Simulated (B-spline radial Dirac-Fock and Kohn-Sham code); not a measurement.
## Magnetic form factor of the 5f shell of Es⁴⁺

System: the Es⁴⁺ ion, configuration [Rn] 5f9.

These are calculated numbers from a radial finite-basis atomic code; the model is relativistic Hartree-Fock (Dirac-Fock) wave functions, averaged over the configuration. ⟨j_K⟩ is the integral of the 5f radial density with the spherical Bessel function j_K(4πsr), s = sin θ/λ.

Hund's rules give S = 5/2, L = 5, J = 15/2 for 5f9, so g = 1.333, and the dipole approximation is F = ⟨j0⟩ + C₂⟨j2⟩ with C₂ = (2 − g)/g = 0.500.

```tsv
s (Å⁻¹)	⟨j0⟩	⟨j2⟩	⟨j4⟩	⟨j6⟩	F (dipole)
0	1.0000	0.0000	0.0000	0.0000	1.0000
0.05	0.9766	0.0093	0.0000	0.0000	0.9812
0.1	0.9098	0.0353	0.0006	0.0000	0.9274
0.15	0.8093	0.0725	0.0027	0.0001	0.8456
0.2	0.6882	0.1141	0.0074	0.0004	0.7452
0.25	0.5596	0.1533	0.0154	0.0011	0.6363
0.3	0.4350	0.1852	0.0266	0.0027	0.5276
0.35	0.3221	0.2071	0.0400	0.0054	0.4257
0.4	0.2256	0.2181	0.0545	0.0093	0.3347
0.45	0.1472	0.2190	0.0690	0.0143	0.2567
0.5	0.0865	0.2115	0.0822	0.0203	0.1922
0.6	0.0109	0.1791	0.1020	0.0338	0.1005
0.7	-0.0195	0.1362	0.1111	0.0473	0.0486
0.8	-0.0231	0.0937	0.1100	0.0584	0.0238
0.9	-0.0138	0.0578	0.1011	0.0658	0.0151
1	-0.0006	0.0308	0.0875	0.0693	0.0148
1.1	0.0117	0.0124	0.0718	0.0691	0.0179
1.2	0.0209	0.0016	0.0560	0.0659	0.0216
1.4	0.0285	-0.0048	0.0290	0.0537	0.0261
1.6	0.0258	-0.0008	0.0111	0.0386	0.0254
```

Radial moments of the shell: ⟨r²⟩ = 1.289, ⟨r⁴⟩ = 3.073, ⟨r⁶⟩ = 12.62 in powers of bohr.
